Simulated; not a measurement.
Species: Lr+. Configuration: [Rn] 5f14 7s2. Method: scalar-relativistic Kohn-Sham, PBE, spin-polarised, spherical densities, point nucleus; computed with a radial shooting solver on a logarithmic mesh with Libxc functionals.

Normalised radial functions P(r) = r R(r), r in bohr:

r               6p       5f       7s
0.0006673   0.0019   0.0000   0.0267
0.000919    0.0031   0.0000   0.0318
0.001255    0.0050   0.0000   0.0372
0.001729    0.0082   0.0000   0.0428
0.002362    0.0132   0.0000   0.0477
0.003253    0.0214   0.0000   0.0510
0.004444    0.0337   0.0000   0.0508
0.00612     0.0526   0.0000   0.0447
0.00836     0.0788   0.0002   0.0306
0.01151     0.1138   0.0005   0.0060
0.01573     0.1515   0.0014  -0.0263
0.02166     0.1804   0.0043  -0.0594
0.02959     0.1741   0.0120  -0.0746
0.04043     0.1031   0.0314  -0.0520
0.05567    -0.0465   0.0778   0.0167
0.07606    -0.2064   0.1690   0.0901
0.1047     -0.2320   0.3232   0.0881
0.1431     -0.0105   0.5007  -0.0278
0.1971      0.2989   0.5875  -0.1403
0.2692      0.2645   0.4062  -0.0559
0.3707     -0.2112  -0.1129   0.1590
0.5065     -0.5028  -0.7258   0.1535
0.6975     -0.0773  -1.0780  -0.1428
0.9529      0.6457  -1.0046  -0.3127
1.312       0.9651  -0.6906  -0.0807
1.793       0.7464  -0.3787   0.3491
2.449       0.3628  -0.1663   0.6281
3.373       0.1059  -0.0551   0.5933
4.608       0.0175  -0.0131   0.3474
6.345       0.0012  -0.0018   0.1184
8.669       0.0000  -0.0001   0.0214

6p: eigenvalue -37.733 eV, 4 radial nodes at r = 0.0510, 0.145, 0.327, 0.721 bohr, <r> = 1.50 bohr, 90 % of the charge inside 2.18 bohr. 5f: eigenvalue -19.717 eV, 1 radial node at r = 0.350 bohr, <r> = 0.989 bohr, 90 % of the charge inside 1.57 bohr. 7s: eigenvalue -11.472 eV, 6 radial nodes at r = 0.0123, 0.0522, 0.135, 0.293, 0.608, 1.40 bohr, <r> = 3.17 bohr, 90 % of the charge inside 4.60 bohr.

Timing: the run behind this took 0.44 s (wall time) on one thread (processor not recorded).
